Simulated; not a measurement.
The numbers below are computed, except where a source is named.
Neutral terbium, configuration [Xe] 4f9 6s2. Code: a radial shooting solver on a logarithmic mesh with Libxc functionals. Model: Dirac Kohn-Sham, B86b exchange with PBE correlation, spin-unpolarised, spherical densities, finite nucleus; open shells fill j = l - 1/2 first; Fermi nuclear charge, rms radius 5.06 fm.

Radial electron density D(r) = 4 pi r^2 rho(r):

r (bohr),D(r) (e/bohr)
0.003125,25.18
0.003638,30.78
0.004236,37.23
0.004971,44.85
0.005787,52.73
0.006791,61.39
0.007905,69.52
0.009203,76.99
0.0108,83.43
0.01257,87.52
0.01475,89.19
0.01718,88.20
0.02,85.23
0.02347,81.35
0.02732,78.83
0.03206,79.55
0.03732,84.69
0.04345,93.83
0.05099,105.1
0.05936,113.2
0.06965,114.8
0.08109,108.5
0.0944,97.66
0.1108,88.47
0.129,87.62
0.1501,94.39
0.1762,101.8
0.2051,99.17
0.2407,82.73
0.2802,61.45
0.3262,46.61
0.3828,44.37
0.4457,49.74
0.523,52.17
0.6088,46.16
0.7088,34.92
0.8318,23.76
0.9683,17.00
1.136,13.21
1.323,10.71
1.54,8.098
1.807,5.314
2.104,3.176
2.469,1.767
2.874,1.109
3.346,0.8214
3.927,0.6488
4.571,0.4847
5.364,0.3029
6.245,0.1602
7.27,0.06935
8.532,0.02270
9.932,0.006090
11.66,0.001125
13.57,0.0001633

D(r) has 4 maxima, at r = 0.0150, 0.0664, 0.185, 0.507 bohr, and minima at 0.0289, 0.121, 0.362 bohr, inside which lie 2.02, 11.15, 29.40 electrons.

Cost: the run behind this took 0.23 s of wall time on one thread (processor not recorded).
